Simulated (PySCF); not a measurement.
C₂H₅BrSi, singlet, geometry from GFN2-xTB.

PySCF was given this input:
```python
from pyscf import gto, scf, dft, solvent

mol = gto.M(
    atom='''
Si   -0.009219   -0.730574    0.739268
Br   -0.994531    0.579095   -0.767147
C     1.836429   -0.606644    0.436034
C     2.738187   -0.450255    1.392143
H    -0.411411   -0.204702    2.034906
H    -0.528927   -2.065575    0.471025
H     2.175163   -0.666071   -0.592443
H     3.795268   -0.383491    1.185929
H     2.459877   -0.379045    2.431906
''',
    basis='6-31g',
    charge=0,
    spin=0,
    verbose=4,
)

mf = dft.RKS(mol)
mf.xc = 'b3lyp'
mf = mf.PCM()
mf.with_solvent.method = 'C-PCM'
mf.with_solvent.eps = 32.613
mf.kernel()
```

**Question.** What does this run give for the HOMO energy, dipole moment, nuclear repulsion energy, Mulliken (on the basis functions themselves) charges in atom order?

**Answer.** 
```json
{
  "HOMO energy": "-7.70 eV",
  "dipole_moment": "3.81 D",
  "nuclear_repulsion_energy": "291.0206 Eh",
  "Mulliken (on the basis functions themselves) charges in atom order": "Si1 0.55, Br2 -0.28, C3 -0.38, C4 -0.26, H5 -0.07, H6 -0.07, H7 0.18, H8 0.16, H9 0.16"
}
```
